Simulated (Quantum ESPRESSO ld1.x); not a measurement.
Hg3+, 77 electrons, occupied as [Xe] 4f14 5d9.

All-electron calculation, Dirac Kohn-Sham, PBE, spin-unpolarised, spherical densities, point nucleus; open shells are shared between the two j in proportion to 2j + 1. Program: ld1.x of Quantum ESPRESSO 7.5.

Energy parts (eV):
part                    energy
total                  -534969
kinetic                 617480
electron-nucleus      -1347380
Hartree                 205072
exchange-correlation    -10141

Orbitals (lengths in bohr, moments of r in powers of bohr; <r^-3> diverges for s and p1/2; r(max) is where P^2 peaks; r(90%) holds 90 % of the orbital's charge):
| orbital | occ. | eigenvalue (eV) | r(90%) | r(max) | <r^4> | <r^-3> |
|---|---|---|---|---|---|---|
| 1s1/2 | 2 | -83082.9 | 0.0303 | 0.010 | 3.990e-07 | - |
| 2s1/2 | 2 | -14740.8 | 0.109 | 0.059 | 0.00005783 | - |
| 2p1/2 | 2 | -14141.7 | 0.0950 | 0.044 | 0.00003430 | - |
| 2p3/2 | 4 | -12193.6 | 0.107 | 0.051 | 0.00005386 | 21440 |
| 3s1/2 | 2 | -3523.88 | 0.265 | 0.167 | 0.002098 | - |
| 3p1/2 | 2 | -3254.65 | 0.257 | 0.155 | 0.001827 | - |
| 3p3/2 | 4 | -2823.13 | 0.279 | 0.171 | 0.002547 | 5010 |
| 3d3/2 | 4 | -2378.59 | 0.252 | 0.134 | 0.001683 | 876.3 |
| 3d5/2 | 6 | -2286.15 | 0.259 | 0.137 | 0.001859 | 723.1 |
| 4s1/2 | 2 | -801.633 | 0.573 | 0.378 | 0.04677 | - |
| 4p1/2 | 2 | -686.293 | 0.583 | 0.375 | 0.04976 | - |
| 4p3/2 | 4 | -582.096 | 0.631 | 0.406 | 0.06862 | 1214 |
| 4d3/2 | 4 | -393.915 | 0.660 | 0.396 | 0.08115 | 191.1 |
| 4d5/2 | 6 | -374.493 | 0.676 | 0.406 | 0.08941 | 154.1 |
| 5s1/2 | 2 | -152.079 | 1.29 | 0.827 | 1.197 | - |
| 4f5/2 | 6 | -132.358 | 0.766 | 0.366 | 0.1546 | 32.71 |
| 4f7/2 | 8 | -128.163 | 0.777 | 0.369 | 0.1637 | 31.04 |
| 5p1/2 | 2 | -113.970 | 1.40 | 0.875 | 1.668 | - |
| 5p3/2 | 4 | -95.5368 | 1.54 | 0.955 | 2.422 | 211.2 |
| 5d3/2 | 3.6 | -43.7030 | 2.06 | 1.13 | 7.691 | 20.94 |
| 5d5/2 | 5.4 | -41.6324 | 2.12 | 1.17 | 8.772 | 16.45 |

The highest occupied level is 5d5/2 at -41.632 eV. The density falls to 0.001 e/bohr^3 at r = 3.25 bohr. For comparison, the ionisation energy in NIST's Atomic Spectra Database is 48.6 eV (measured). In exact Kohn-Sham theory the highest level is minus the ionisation energy, but local and semilocal functionals leave it too shallow, through self-interaction and a potential that decays too fast; potentials with the right tail come closer.

Beside tabulated values, note that spin-unpolarised runs miss the spin-polarisation part of the exchange energy of open shells.

The run behind this needed 1.6 s of wall time on one thread (processor not recorded).
